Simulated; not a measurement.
Consider the ligand exchange at the Si–N bond: `CN([SiH2]O)[SiH2]F` + `O[Si](O)(O)S` → `O[SiH2]S[Si](O)(O)O` + `CN[SiH2]F`.

Gas-phase electronic energies from the program, PBE0-D4/def2-TZVP geometries. CCSD(T)/CBS adds triple-zeta CCSD(T) − MP2 to the extrapolated MP2 energy (def2 sets, frozen cores). DFT in def2-TZVPP. B3LYP here is the variant with VWN-RPA as its local correlation; programs differ in this. Each species was taken in one conformer, which may not be the lowest.

```tsv
level	ΔE (kJ/mol)
PBE-D4	-20.3
r2SCAN-D4	-16.0
B3LYP-D4	-11.0
ωB97M-V	-10.7
PBE	-17.7
B3LYP	-6.5
MP2/def2-TZVPP	-7.0
SCS-MP2/def2-QZVPP	-4.0
```

What does CCSD(T)/CBS give? (An estimate is asked.)

The program gave: -7.4 kJ/mol. The listed levels differ from it by -12.9, -8.6, -3.6, -3.3, -10.3, 0.9, 0.4, 3.4 kJ/mol.

Largest T1 diagnostic among the species: 0.012.

The D4 term adds −4.5 kJ/mol with B3LYP and −2.2 kJ/mol with PBE0; it sums over pairs of atoms, weighted by their polarisabilities, and B3LYP, whose exchange is more repulsive, gets the larger term. In def2-TZVPP, CCSD(T) changes the Hartree–Fock value by −7.4 kJ/mol (the triples alone add −2.7 kJ/mol) and MP2 changes it by −10.1 kJ/mol.

CCSD(T)/CBS has its own doubt, a few kJ/mol and more with outer-core shells, so smaller differences from it don't rank the levels.

Wall-clock times of runs on species here (9 to 14 atoms): PBE-D4/def2-TZVPP single point (4 runs), 2.4 to 5.5 s each on 2 to 4 threads, plus one NVIDIA H100 GPU for 2 of the runs; PBE0-D4/def2-TZVP vibrational analysis (3 runs), 2.9 to 3.2 min each on 2 to 4 threads, plus one NVIDIA H100 GPU for one of the runs. The processor was AMD EPYC 7R13 (where recorded). Some hosts and some GPUs were shared, and the program was a development build.
